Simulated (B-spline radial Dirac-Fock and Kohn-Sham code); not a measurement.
Photoemission from Es³⁺ at 6790 eV, detector at θ = 54.7°, φ = 180°

System: einsteinium as Es³⁺, [Rn] 5f10. These are calculated numbers from an atomic code on a B-spline grid; the model is Dirac-Hartree-Slater photoionisation with a Latter tail; cross sections with all multipoles, angular parameters from the dipole term and its interference with E2. Thresholds are orbital energies of the model. For linearly polarised light dσ/dΩ = σ/(4π) [1 + β P₂(cos θ) + (δ + γ cos²θ) sin θ cos φ], with θ from the polarisation vector and φ the angle between the beam and the projection of the electron momentum on the plane normal to the polarisation. The dipole factor is 1 + βP₂ and the non-dipole term is the rest of the bracket. Open shells are filled statistically over j.

```
subshell  threshold (eV)  σ (kb)     β      γ       δ  dipole factor  non-dipole term  dσ/dΩ (kb/sr)
   3p1/2          6598.9    13.6  0.61   0.43   0.364          1.001           -0.416          0.631
   3p3/2          5280.0    37.7  1.23   0.19   0.034          1.001           -0.079           2.77
   3d3/2          4658.4    50.0  1.04  -0.22   0.058          1.001           +0.013           4.04
   3d5/2          4401.9    65.2  1.17  -0.07   0.055          1.001           -0.027           5.05
      4s          1889.8    3.51  1.68   0.50  -0.007          1.001           -0.130          0.243
   4p1/2          1707.3    4.65  1.67   0.06  -0.016          1.001           -0.004          0.369
   4p3/2          1348.9    10.4  1.67  -0.06   0.011          1.001           +0.007          0.836
   4d3/2          1056.9    9.75  1.41   0.35   0.076          1.001           -0.156          0.655
   4d5/2           992.5    12.7  1.35   0.48   0.068          1.001           -0.187          0.825
   4f5/2           606.4    3.50  1.00   1.11   0.240          1.001           -0.499          0.140
   4f7/2           588.4    4.23  0.96   1.15   0.245          1.001           -0.512          0.165
      5s           461.6    1.04  1.71   0.30  -0.008          1.002           -0.076         0.0768
   5p1/2           385.7    1.28  1.72   0.01  -0.016          1.002           +0.009          0.103
   5p3/2           292.8    2.69  1.72  -0.04   0.013          1.002            0.000          0.215
   5d3/2           180.4    2.05  1.46   0.44   0.072          1.001           -0.180          0.134
   5d5/2           166.5    2.64  1.37   0.57   0.067          1.001           -0.208          0.167
   5f5/2           42.53   0.319  1.00   1.13   0.232          1.001           -0.498         0.0128
   5f7/2           40.42   0.376  0.96   1.17   0.237          1.001           -0.511         0.0147
      6s           93.25   0.222  1.71   0.26  -0.008          1.002           -0.065         0.0165
   6p1/2           69.81   0.233  1.73   0.01  -0.016          1.002           +0.010         0.0187
   6p3/2           54.04   0.432  1.73  -0.03   0.013          1.002           -0.002         0.0344
```
